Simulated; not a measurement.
Results of a calculation; reference values are marked as such.
Problem. Neutral lawrencium: order these configurations by energy. Level of theory: scalar-relativistic Kohn-Sham, PBE, spin-polarised, spherical densities, finite nucleus; Fermi nuclear charge, rms radius of each element as measured or else 0.836 A^(1/3) + 0.57 fm (a radial shooting solver on a logarithmic mesh with Libxc functionals). Open shells are filled with parallel spins first. [Rn] 5f14 6d1 7s1 7p1; [Rn] 5f14 6d1 7s2; [Rn] 5f14 6d2 7s1; [Rn] 5f14 7s1 7p2; [Rn] 5f14 7s2 7p1.

Solution. From the lowest, in eV above it: [Rn] 5f14 6d1 7s2 0.000; [Rn] 5f14 7s2 7p1 0.584; [Rn] 5f14 6d2 7s1 2.910; [Rn] 5f14 6d1 7s1 7p1 3.402; [Rn] 5f14 7s1 7p2 4.550.

Cost: 5 timed runs behind this took 0.47 to 5.4 s of wall time each (median 0.5 s), on one thread (processor not recorded).
